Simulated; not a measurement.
Reactions of `[CH3][GeH2][Br]`.

Isolated molecules relaxed with PBE0-D4/def2-TZVP; ΔE leaves out vibrations. CCSD(T)/CBS adds triple-zeta CCSD(T) − MP2 to the extrapolated MP2 energy (def2 sets, frozen cores). This one scheme is used for every species, atoms too. DFT in def2-TZVPP. No spin–orbit coupling; open shells (•) take unrestricted orbitals. Bonds to Br, Ge, Mg are less sure, by a few kJ/mol each and by 10 to 20 or more in all where they break to atoms, as the def2 sets lack core-valence functions. Scalar relativity is left out up to krypton. One conformer a species, not always the lowest.

```
                                                                       reaction  LDA (SPW92) (kcal/mol)  PBE-D4 (kcal/mol)  B97M-V (kcal/mol)  CCSD(T)/CBS(def2) (kcal/mol)
             `[CH3][GeH2][Br]` + `[OH][Mg][Cl]` → `C[O][Mg][Cl]` + `[GeH3][Br]`                    21.4               22.0               21.4                          24.1
                               `[CH3][GeH2][Br]` + HCl → `[Cl][GeH2][Br]` + CH₄                   -18.1              -19.7              -21.4                         -18.4
                                   `[CH3][GeH2][Br]` → `[CH3]`• + `[GeH2][Br]`•                    95.2               81.5               82.6                          86.5
                               `[CH3][GeH2][Br]` + H₂O → `[OH][GeH2][Br]` + CH₄                    -9.4              -10.0              -12.4                          -8.8
`[CH3][GeH2][Br]` + `CN[SiH]([SiH3])Cl` → `CN(C)[SiH]([SiH3])Cl` + `[GeH3][Br]`                    12.9               14.6               14.6                          16.1
                                `[CH3][GeH2][Br]` + H–F → `[F][GeH2][Br]` + CH₄                   -14.9              -16.4              -20.3                         -14.6
                                    `[CH3][GeH2][Br]` + H₂ → `[GeH3][Br]` + CH₄                    -7.2               -6.8               -9.5                          -6.2
                                       `[CH3][GeH2][Br]` → `[CH3][Ge][Br]` + H₂                    34.3               26.1               32.6                          29.2
                   `[CH3][GeH2][Br]` + fluoromethane → `F[CH2][GeH2][Br]` + CH₄                     2.3                2.3                2.9                           3.9
                                     `[CH3][GeH2][Br]` → `[CH3][GeH][Br]`• + H•                    92.3               82.6               88.1                          90.1
```

Largest T1 diagnostic: 0.011, for `CN(C)[SiH]([SiH3])Cl`.

Wall-clock times of runs on species here (2 to 16 atoms): PBE-D4/def2-TZVPP single point (20 runs), 0.1 to 5.5 s each on 2 to 8 threads; PBE0-D4/def2-TZVPP single point (20 runs), 0.05 to 10 s each on 2 to 8 threads; B97M-V/def2-TZVPP single point (20 runs), 0.15 to 23 s each on 2 to 8 threads; PBE0-D4/def2-TZVP relaxation (20 runs), 0.15 s to 1.7 min each on 2 to 8 threads; CCSD(T)/def2-TZVPP single point (20 runs), 0.1 s to 15 min each on 2 to 8 threads, plus one NVIDIA H100 GPU for one of the runs; PBE0-D4/def2-TZVP vibrational analysis (20 runs), 0.15 s to 9.1 min each on 2 to 8 threads. They ran on various AMD EPYC, Arm Neoverse and Intel Xeon processors (where recorded). Some hosts and some GPUs were shared, and the program was a development build.
